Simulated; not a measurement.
An input meant for (LiBr)3 ring (Li₃Br₃) (charge 0, singlet).

```yaml
crystal:
  periodic: [false, false, false]
  atoms:
    - {symbol: Li, position_ang: [1.568265, 1.208569, 0.085679]}
    - {symbol: Br, position_ang: [-0.032970, 2.038893, 1.563954]}
    - {symbol: Li, position_ang: [-1.593652, 0.363754, 1.120327]}
    - {symbol: Br, position_ang: [-2.033620, -1.567216, -0.111110]}
    - {symbol: Li, position_ang: [0.025419, -1.572270, -1.206000]}
    - {symbol: Br, position_ang: [2.066559, -0.471720, -1.452841]}
basis:
  gaussian: {orbitals: def2-TZVP}
magnetization: {spin_polarized: true, initial_magnetization: 1}
hamiltonian: {xc: {name: HF}}
correlation: {method: mp2}
scf: {omitted_lower_state_checks: [starts]}
output: {forces: true}
```

```sh
$ dft run in.yaml --threads 4 --pin off --events-out ev --progress --plain --max-ram 3916MiB
```

(1) Predict how the program answers.

## Answers

(1) The program refused the input. The number of unpaired electrons doesn't fit the electron count.
```
Error: a molecule whose nuclei and cores have a total charge of 114 cannot have a net charge of 0 together with 1 unpaired electrons
```

Time and hardware: the run behind this (6 atoms in its input) lasted 0.05 s of wall time on 4 threads of Arm Neoverse V1. The host was shared, so the time is rough. The program was a development build.
